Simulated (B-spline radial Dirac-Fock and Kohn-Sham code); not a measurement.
## Muonic X-ray lines of ²⁵⁸Md

Nucleus: ²⁵⁸Md, Gaussian distribution, rms radius 5.8921 fm (empirical formula).

Input file task.json (cfg lists n, l and occupation; rrms is the nuclear radius in fm):

```json
{"items": [{
  "Z": 101,
  "q": 0,
  "cfg": [[1, 0, 2], [2, 0, 2], [2, 1, 6], [3, 0, 2], [3, 1, 6], [3, 2, 10], [4, 0, 2], [4, 1, 6], [4, 2, 10], [4, 3, 14], [5, 0, 2], [5, 1, 6], [5, 2, 10], [5, 3, 13], [6, 0, 2], [6, 1, 6], [7, 0, 2]],
  "A": 258,
  "rrms": 5.8921,
  "do": "muonic",
  "nuclei": [[258, 258.098434, 5.8921, "empirical formula", "gauss"]]
}]}
```

Command: `python xray2_run.py task.json out`

Level of theory: the Dirac equation of a negative muon with reduced mass in the field of a spherical finite nucleus, with the Uehling potential to all orders; nuclear polarisation, deformation, hyperfine structure, self-energy, higher-order vacuum polarisation, relativistic recoil and electron screening are left out; an atomic code on a B-spline grid. For strongly deformed nuclei the low levels mix with nuclear rotations, which this model lacks.

| transition | energy (keV) | point nucleus, no QED (keV) |
| --- | --- | --- |
| 2p3/2 → 1s1/2 | 7438 | 26800 |
| 2p1/2 → 1s1/2 | 7137 | 25300 |
| 3p3/2 → 1s1/2 | 11090 | 30890 |
| 3d5/2 → 2p3/2 | 3514 | 4196 |
| 3d3/2 → 2p1/2 | 3722 | 5593 |
| 4f7/2 → 3d5/2 | 1426 | 1429 |
| 4f5/2 → 3d3/2 | 1497 | 1514 |
| 5g9/2 → 4f7/2 | 658.2 | 654.6 |
| 6h11/2 → 5g9/2 | 355.4 | 353.9 |

The 2p fine-structure splitting is 301.0 keV, and 2s lies 1868 keV above 2p1/2.

Values without a named source are computed, but for edge energies of neutral atoms, which are taken from tables.
